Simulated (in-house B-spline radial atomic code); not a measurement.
Ionisation energies with and without relativity, with size and susceptibility from the Dirac run. Dirac energy differences include first-order Breit, QED and recoil terms. NIST's values go from ground level to ground level; the uncertainty of those that are theory runs from under 0.1 % in few-electron ions to several per cent in heavy many-electron ones. Computed with an all-electron radial atomic-structure program (B-spline basis): non-relativistic Hartree-Fock and Dirac-Hartree-Fock, averages of the configuration (point nuclei without relativity, finite nuclei with it).

For ions that NIST doesn't list, the configuration is carried over from the isoelectronic series.

Some pairs differ by more than the removed electron.

```json
{"ion": "C", "configuration": "[He] 2s2 2p2", "configuration after": "[He] 2s2 2p1", "ionisation non-relativistic (eV)": "9.999", "ionisation Dirac Breit and QED (eV)": "9.995", "tabulated value (eV)": "11.26029", "tabulated kind": "measured", "radius at density 0.001 (bohr)": "3.634", "diamagnetic susceptibility (10⁻⁶ cm³/mol)": "-11.123"}
{"ion": "Al", "configuration": "[Ne] 3s2 3p1", "configuration after": "[Ne] 3s2", "ionisation non-relativistic (eV)": "5.498", "ionisation Dirac Breit and QED (eV)": "5.489", "tabulated value (eV)": "5.985769", "tabulated kind": "measured", "radius at density 0.001 (bohr)": "4.599", "diamagnetic susceptibility (10⁻⁶ cm³/mol)": "-26.474"}
{"ion": "Sc", "configuration": "[Ar] 3d1 4s2", "configuration after": "[Ar] 3d1 4s1", "ionisation non-relativistic (eV)": "5.489", "ionisation Dirac Breit and QED (eV)": "5.520", "tabulated value (eV)": "6.56149", "tabulated kind": "measured", "radius at density 0.001 (bohr)": "5.034", "diamagnetic susceptibility (10⁻⁶ cm³/mol)": "-41.81"}
{"ion": "Zn", "configuration": "[Ar] 3d10 4s2", "configuration after": "[Ar] 3d10 4s1", "ionisation non-relativistic (eV)": "7.635", "ionisation Dirac Breit and QED (eV)": "7.786", "tabulated value (eV)": "9.394197", "tabulated kind": "measured", "radius at density 0.001 (bohr)": "4.313", "diamagnetic susceptibility (10⁻⁶ cm³/mol)": "-27.234"}
{"ion": "Ge", "configuration": "[Ar] 3d10 4s2 4p2", "configuration after": "[Ar] 3d10 4s2 4p1", "ionisation non-relativistic (eV)": "6.908", "ionisation Dirac Breit and QED (eV)": "6.875", "tabulated value (eV)": "7.899435", "tabulated kind": "measured", "radius at density 0.001 (bohr)": "4.504", "diamagnetic susceptibility (10⁻⁶ cm³/mol)": "-33.075"}
{"ion": "Rh", "configuration": "[Kr] 4d8 5s1", "configuration after": "[Kr] 4d8", "ionisation non-relativistic (eV)": "5.712", "ionisation Dirac Breit and QED (eV)": "6.074", "tabulated value (eV)": "7.4589", "tabulated kind": "measured", "radius at density 0.001 (bohr)": "4.429", "diamagnetic susceptibility (10⁻⁶ cm³/mol)": "-41.476"}
{"ion": "Ag", "configuration": "[Kr] 4d10 5s1", "configuration after": "[Kr] 4d10", "ionisation non-relativistic (eV)": "5.909", "ionisation Dirac Breit and QED (eV)": "6.332", "tabulated value (eV)": "7.576234", "tabulated kind": "measured", "radius at density 0.001 (bohr)": "4.286", "diamagnetic susceptibility (10⁻⁶ cm³/mol)": "-38.932"}
{"ion": "Sn", "configuration": "[Kr] 4d10 5s2 5p2", "configuration after": "[Kr] 4d10 5s2 5p1", "ionisation non-relativistic (eV)": "6.418", "ionisation Dirac Breit and QED (eV)": "6.366", "tabulated value (eV)": "7.343918", "tabulated kind": "measured", "radius at density 0.001 (bohr)": "4.786", "diamagnetic susceptibility (10⁻⁶ cm³/mol)": "-49.247"}
{"ion": "Ce", "configuration": "[Xe] 4f1 5d1 6s2", "configuration after": "[Xe] 4f1 5d2", "ionisation non-relativistic (eV)": "4.007", "ionisation Dirac Breit and QED (eV)": "5.082", "tabulated value (eV)": "5.5386", "tabulated kind": "measured", "radius at density 0.001 (bohr)": "5.506", "diamagnetic susceptibility (10⁻⁶ cm³/mol)": "-78.096"}
{"ion": "Er", "configuration": "[Xe] 4f12 6s2", "configuration after": "[Xe] 4f12 6s1", "ionisation non-relativistic (eV)": "4.706", "ionisation Dirac Breit and QED (eV)": "5.028", "tabulated value (eV)": "6.1077", "tabulated kind": "measured", "radius at density 0.001 (bohr)": "5.216", "diamagnetic susceptibility (10⁻⁶ cm³/mol)": "-63.22"}
{"ion": "Pb", "configuration": "[Xe] 4f14 5d10 6s2 6p2", "configuration after": "[Xe] 4f14 5d10 6s2 6p1", "ionisation non-relativistic (eV)": "6.207", "ionisation Dirac Breit and QED (eV)": "6.155", "tabulated value (eV)": "7.41668", "tabulated kind": "measured", "radius at density 0.001 (bohr)": "4.8", "diamagnetic susceptibility (10⁻⁶ cm³/mol)": "-59.221"}
{"ion": "Es", "configuration": "[Rn] 5f11 7s2", "configuration after": "[Rn] 5f11 7s1", "ionisation non-relativistic (eV)": "4.382", "ionisation Dirac Breit and QED (eV)": "5.260", "tabulated value (eV)": "6.3684", "tabulated kind": "measured", "radius at density 0.001 (bohr)": "5.162", "diamagnetic susceptibility (10⁻⁶ cm³/mol)": "-74.216"}
{"ion": "Fl", "configuration": "[Rn] 5f14 6d10 7s2 7p2", "configuration after": "[Rn] 5f14 6d10 7s2 7p1", "ionisation non-relativistic (eV)": "5.887", "ionisation Dirac Breit and QED (eV)": "6.228", "tabulated value (eV)": "-", "tabulated kind": "-", "radius at density 0.001 (bohr)": "4.819", "diamagnetic susceptibility (10⁻⁶ cm³/mol)": "-74.59"}
```

Run times: 52 timed runs behind this needed 0.03 to 3.4 s of wall time each (median 0.54 s), on one thread (processor not recorded).
